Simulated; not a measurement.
`C[O][GeH]([CH3])[SeH]` + `CC(C)(C)N[Si](F)(F)F` → `C[O][GeH]([CH3])[NH]C(C)(C)C` + `F[Si](F)(F)[SeH]`  (redistribution)

Program: an electronic-structure code. Geometries: PBE0-D4/def2-TZVP. ΔE: electronic, gas phase. CCSD(T)/CBS adds triple-zeta CCSD(T) − MP2 to the extrapolated MP2 energy (def2 sets, frozen cores). Functionals use def2-TZVPP. B3LYP here is the variant with VWN-RPA as its local correlation; programs differ in this. For Ge, Se outer-core shells are correlated without core-valence functions, which leaves a few kJ/mol of doubt a bond. Scalar relativity is left out up to krypton. One conformer a species, not always the lowest.

`C[O][GeH]([CH3])[SeH]`:

Z-matrix (Å, degrees):
```
C
O 1 1.406
H 1 1.098 2 112.2
H 1 1.097 2 111.9 3 122.1
H 1 1.092 2 108.0 3 -118.9
Ge 2 1.779 1 119.6 3 -65.1
Se 6 2.363 2 110.3 1 -56.8
C 6 1.945 2 110.2 1 64.5
H 6 1.533 2 103.4 1 -171.9
H 7 1.468 6 92.6 2 95.1
H 8 1.091 6 110.3 2 -63.9
H 8 1.090 6 109.8 2 176.1
H 8 1.091 6 109.5 2 56.0
```

`CC(C)(C)N[Si](F)(F)F`:

Cartesian coordinates in Å:
```
C 1.163 -1.010 -0.886
C 0.431 0.137 -0.194
C 0.927 1.475 -0.731
C 0.667 0.067 1.309
N -1.007 0.033 -0.460
Si -2.242 -0.501 0.530
F -2.026 -1.946 1.134
F -2.508 0.413 1.789
F -3.563 -0.531 -0.330
H 0.986 -0.986 -1.965
H 0.812 -1.972 -0.507
H 2.241 -0.944 -0.720
H 0.747 1.551 -1.808
H 2.001 1.586 -0.565
H 0.409 2.300 -0.240
H 0.322 -0.884 1.723
H 0.155 0.881 1.827
H 1.734 0.147 1.522
H -1.249 0.184 -1.428
```

`C[O][GeH]([CH3])[NH]C(C)(C)C`:

```xyz
26

C    -0.532    3.213    0.626
O    -0.688    1.819    0.617
Ge    0.756    0.794    0.924
C     1.140    0.752    2.827
N     0.395   -0.905    0.391
C    -0.186   -1.283   -0.899
C     0.427   -0.419   -1.993
C     0.157   -2.747   -1.155
C    -1.704   -1.100   -0.893
H    -0.364    3.607    1.638
H     0.303    3.545   -0.008
H    -1.448    3.668    0.239
H     1.888    1.429    0.088
H     1.336    1.760    3.195
H     2.016    0.133    3.026
H     0.285    0.346    3.371
H     0.024   -1.476    1.138
H     0.156    0.633   -1.864
H     1.516   -0.503   -1.990
H     0.059   -0.735   -2.972
H    -0.250   -3.382   -0.362
H     1.240   -2.887   -1.179
H    -0.264   -3.089   -2.104
H    -2.160   -1.723   -0.118
H    -1.959   -0.059   -0.687
H    -2.142   -1.389   -1.854
```

`F[Si](F)(F)[SeH]`:

Z-matrix (Å, degrees):
```
Si
F 1 1.573
F 1 1.574 2 108.4
F 1 1.574 2 108.4 3 -114.7
Se 1 2.231 2 107.6 3 122.6
H 5 1.470 1 90.6 2 -179.7
```

```csv
level,ΔE (kJ/mol),difference from CCSD(T)/CBS
PBE-D4,71.5,1.0
r2SCAN-D4,77.2,6.7
PBE0-D4,76.4,5.9
B3LYP-D4,79.2,8.7
ωB97X-V,73.1,2.6
ωB97M-V,75.2,4.7
B2PLYP,76.5,6.0
PBE,72.5,2.0
MP2/def2-TZVPP,69.6,-0.9
CCSD/def2-TZVPP,73.5,3.0
CCSD(T)/def2-TZVPP,70.7,0.2
HF/def2-QZVPP,88.8,18.3
MP2/def2-QZVPP,69.5,-1.0
SCS-MP2/def2-QZVPP,71.1,0.6
HF/CBS(def2),88.8,18.3
CCSD/CBS(def2),73.4,2.9
CCSD(T)/CBS,70.5,0
```

Largest T1 diagnostic among the species: 0.011.

From PBE to PBE0 (25 % exact exchange), in def2-TZVPP and without D4, ΔE moves by +4.7 kJ/mol. In def2-TZVPP, CCSD(T) changes the Hartree–Fock value by −18.1 kJ/mol (the triples alone add −2.8 kJ/mol) and MP2 changes it by −19.1 kJ/mol.

CCSD(T)/CBS has its own doubt, a few kJ/mol and more with outer-core shells, so smaller differences from it don't rank the levels.

Wall-clock times of runs on species here (6 to 26 atoms): B97M-V/def2-TZVPP single point (3 runs), 2.8 to 13 s each on 4 to 6 threads, plus one NVIDIA H100 GPU for 2 of the runs; B3LYP-D4/def2-TZVPP single point (4 runs), 2.4 to 13 s each on 2 to 6 threads, plus one NVIDIA H100 GPU for 3 of the runs; PBE0-D4/def2-TZVPP single point (4 runs), 1.9 to 15 s each on 2 to 6 threads, plus one NVIDIA H100 GPU for 3 of the runs; wB97M-V/def2-TZVPP single point (4 runs), 4.6 to 21 s each on 2 to 6 threads, plus one NVIDIA H100 GPU for 3 of the runs; PBE0-D4/def2-TZVP relaxation (4 runs), 14 to 71 s each on 2 to 6 threads, plus one NVIDIA H100 GPU for 3 of the runs; CCSD(T)/def2-TZVPP single point (4 runs), 23 s to 1.9 min each on 2 to 6 threads, plus one NVIDIA H100 GPU for 3 of the runs. They ran on AMD EPYC 7R13 or Arm Neoverse V2 (where recorded). Some hosts and some GPUs were shared with other jobs. The program was a development build.
